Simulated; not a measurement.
Removal energies from the astatine ion At6+, [Xe] 4f14 5d10 6s1, by Delta-SCF beside the eigenvalue of the level emptied. Method: scalar-relativistic Kohn-Sham, BLYP, spin-polarised, spherical densities, finite nucleus; Fermi nuclear charge, rms radius of each element as measured or else 0.836 A^(1/3) + 0.57 fm; computed with a radial shooting solver on a logarithmic mesh with Libxc functionals. Open shells are filled with parallel spins first.

| removed from | final configuration | Delta-SCF (eV) | -eigenvalue (eV) |
|---|---|---|---|
| 6s | [Xe] 4f14 5d10 | 88.259 | 82.064 |
| 5d | [Xe] 4f14 5d9 6s1 | 116.99 | 107.74 |
| 5p | [Kr] 4d10 4f14 5s2 5p5 5d10 6s1 | 196.54 | 186.05 |
| 5s | [Kr] 4d10 4f14 5s1 5p6 5d10 6s1 | 267.27 | 255.92 |

Time and hardware: 5 timed runs behind this took 0.21 to 0.22 s of wall time each (median 0.21 s), on one thread (processor not recorded).
